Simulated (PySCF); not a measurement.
NMR parameters of TiI2(OMe)2

TiI2(OMe)2, C2H6I2O2Ti, point group C1.

Geometry:
```
atom   x (Å)   y (Å)   z (Å)
 Ti1   0.987   0.015   0.640
  I2   1.220   0.023   3.219
  I3   3.297  -0.099  -0.519
  O4   0.200   1.463   0.132
  C5  -0.544   2.490  -0.430
  H6  -0.879   3.182   0.360
  H7  -1.428   2.089  -0.953
  H8   0.076   3.048  -1.150
  O9   0.106  -1.389   0.172
 C10  -0.607  -2.491  -0.273
 H11   0.047  -3.141  -0.876
 H12  -1.464  -2.175  -0.890
 H13  -0.981  -3.067   0.590
```

GIAO calculations in PySCF on the PBE0-D3(BJ)/def2-SVP structure: isolated species, scalar relativity only through the core potential, equivalent atoms averaged; basis pcSseg-1 (pcSseg-2 on Ti, def2-TZVP on I).

(1) Give the isotropic shieldings (ppm) with B3LYP, PBE, PBE0.

(2) And the chemical shifts, against references computed in the same way?

(3) Which part of the shielding of Ti1 depends on the functional?

Results:

(1) 
```tsv
atoms	environment	B3LYP	PBE	PBE0
Ti1	Ti bonded to 2 I, 2 O	-739	-740	-661
O4/O9	oxygen bonded to C, Ti	-23.2	-17.9	-14.4
C5/C10	carbon bonded to O, 3 H	106.0	105.8	111.8
H6/H7/H8/H11/H12/H13	hydrogen on a carbon bonded to O	26.84	26.54	26.75
HOMO–LUMO gap (eV)	–	4.21	2.84	4.66
```

(2) 
```csv
atoms,"nucleus, reference",B3LYP,PBE,PBE0
Ti1,"$^{49}$Ti, TiCl4",-262,-247,-279
O4/O9,"$^{17}$O, H2O",357.3,352.5,348.9
C5/C10,"$^{13}$C, TMS",73.2,74.2,72.6
H6/H7/H8/H11/H12/H13,"$^{1}$H, TMS",4.54,4.66,4.52
```

(3) Diamagnetic: B3LYP 1611, PBE 1613, PBE0 1611 ppm; paramagnetic: B3LYP -2350, PBE -2353, PBE0 -2272 ppm. The diamagnetic part, set mainly by inner electrons, hardly moves; the paramagnetic part goes with low-lying magnetically allowed excitations and carries the spread.

I is described by an effective core potential, so it has no shielding of its own here; spin–orbit effects on the atoms bonded to it, which can be large, are absent, and the values of these neighbours are rough. Unscaled 17O shifts of doubly bonded oxygen tend to come out too high, by tens of ppm or more. Experimental scales use liquid or dissolved standards, which lie at an offset from isolated H2O (liquid H2O: subtract about 36 ppm).

Time and hardware: 3 timed runs behind this (inputs of 13 atoms) took 2.9 to 4.6 min of wall time each, on one thread of Intel Xeon at 2.5 GHz. The hosts were shared, so the times are rough.
